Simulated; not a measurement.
The same group exchange along the group O, S, Se.

Computed with an electronic-structure code on PBE0-D4/def2-TZVP structures; ΔE is electronic, products minus reactants. CBS: MP2 limit from def2 TZ/QZ plus the TZ coupled-cluster correction, frozen cores. This one scheme is used for every species. DFT in def2-TZVPP. For Se outer-core shells are correlated without core-valence functions, which leaves a few kJ/mol of doubt a bond. Scalar relativity is left out up to krypton. Each species was taken in one conformer, which may not be the lowest.

```
                                         reaction  CCSD(T)/CBS(def2) (kcal/mol)
     `CC(=N)O` + fluoromethane → `CC(=N)CF` + H₂O                           1.2
     `CC(=N)S` + fluoromethane → `CC(=N)CF` + H₂S                             ?
`CC(=N)[SeH]` + fluoromethane → `CC(=N)CF` + H₂Se                          -2.2
```

Question: Fill in the missing values. (Best estimate.)

Answer: the program gave: `CC(=N)S` + fluoromethane → `CC(=N)CF` + H₂S: -2.3 kcal/mol.

Largest T1 diagnostic: 0.013, for `CC(=N)S`.

Wall times of runs on species here: PBE0-D4/def2-TZVP vibrational analysis (8 runs), 0.8 s to 3.1 min each. They ran on 2 to 4 threads of various AMD EPYC and Arm Neoverse processors (where recorded). Some shared hosts; development build.
